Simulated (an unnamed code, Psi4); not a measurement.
Interaction energy of C3H6O ··· H2Se (SMILES CC(C)=O and [SeH2]). Monomers: optimised at B3LYP-D3(BJ) (def2-TZVP), held rigid. Orientation: a random orientation, not optimised. R is the distance of the centres of mass, along which the second monomer moves.

Geometry at R = 5.40 Å (first 10 atoms: monomer A):
```
13

C     -1.2833     0.0221    -0.1718
C     -0.0076    -0.2114     0.6069
C      1.2869     0.0787    -0.1199
O     -0.0219    -0.6077     1.7489
H     -1.3427     1.0654    -0.4922
H     -2.1463    -0.2234     0.4423
H     -1.2889    -0.5878    -1.0787
H      2.1343    -0.1246     0.5304
H      1.3113     1.1224    -0.4434
H      1.3581    -0.5336    -1.0225
Se    -1.8099    -0.9171     5.5639
H     -1.1159    -0.9030     4.2676
H     -2.4612    -2.1948     5.2387
```

- PBE/def2-TZVP, counterpoise-corrected (Psi4)
- PBE-D3(BJ)/def2-TZVP, counterpoise-corrected (Psi4)
- PBE0-D3(BJ)/def2-TZVP, counterpoise-corrected (Psi4)
- CCSD(T)/aug-cc-pVDZ = CCSD(T) on RHF/aug-cc-pVDZ, cores with 3d frozen, counterpoise-corrected run with the unnamed code

Interaction energies in kcal/mol; the last columns give the difference from CCSD(T):

| R / Å | PBE/def2-TZVP | PBE-D3(BJ)/def2-TZVP | PBE0-D3(BJ)/def2-TZVP | CCSD(T)/aug-cc-pVDZ | PBE/def2-TZVP − CCSD(T)/aug-cc-pVDZ | PBE-D3(BJ)/def2-TZVP − CCSD(T)/aug-cc-pVDZ | PBE0-D3(BJ)/def2-TZVP − CCSD(T)/aug-cc-pVDZ |
|---|---|---|---|---|---|---|---|
| 4.83 | -2.00 | -2.71 | -2.71 | -2.08 | 0.09 | -0.63 | -0.63 |
| 5.05 | -2.00 | -2.58 | -2.60 | -2.20 | 0.20 | -0.38 | -0.40 |
| 5.26 | -1.80 | -2.28 | -2.29 | -2.01 | 0.22 | -0.26 | -0.28 |
| 5.40 | -1.63 | -2.05 | -2.06 | -1.83 | 0.21 | -0.21 | -0.23 |
| 5.52 | -1.48 | -1.85 | -1.87 | -1.67 | 0.19 | -0.18 | -0.20 |
| 5.82 | -1.15 | -1.42 | -1.44 | -1.30 | 0.15 | -0.12 | -0.14 |
| 6.14 | -0.87 | -1.06 | -1.09 | -0.99 | 0.12 | -0.07 | -0.10 |
| 6.31 | -0.75 | -0.91 | -0.94 | -0.86 | 0.11 | -0.06 | -0.08 |
| 6.82 | -0.49 | -0.59 | -0.62 | -0.57 | 0.08 | -0.02 | -0.05 |
| 7.63 | -0.28 | -0.33 | -0.35 | -0.33 | 0.05 | 0.00 | -0.02 |
| 8.67 | -0.16 | -0.18 | -0.20 | -0.18 | 0.02 | 0.00 | -0.01 |
| 9.94 | -0.09 | -0.10 | -0.11 | -0.10 | 0.01 | 0.00 | -0.01 |

PBE/def2-TZVP is furthest from CCSD(T)/aug-cc-pVDZ at 5.26 (0.22 kcal/mol, above); its mean absolute difference over the points is 0.12 kcal/mol.

PBE-D3(BJ)/def2-TZVP is furthest from CCSD(T)/aug-cc-pVDZ at 4.83 (-0.63 kcal/mol, below); its mean absolute difference over the points is 0.16 kcal/mol.

PBE0-D3(BJ)/def2-TZVP is furthest from CCSD(T)/aug-cc-pVDZ at 4.83 (-0.63 kcal/mol, below); its mean absolute difference over the points is 0.18 kcal/mol.
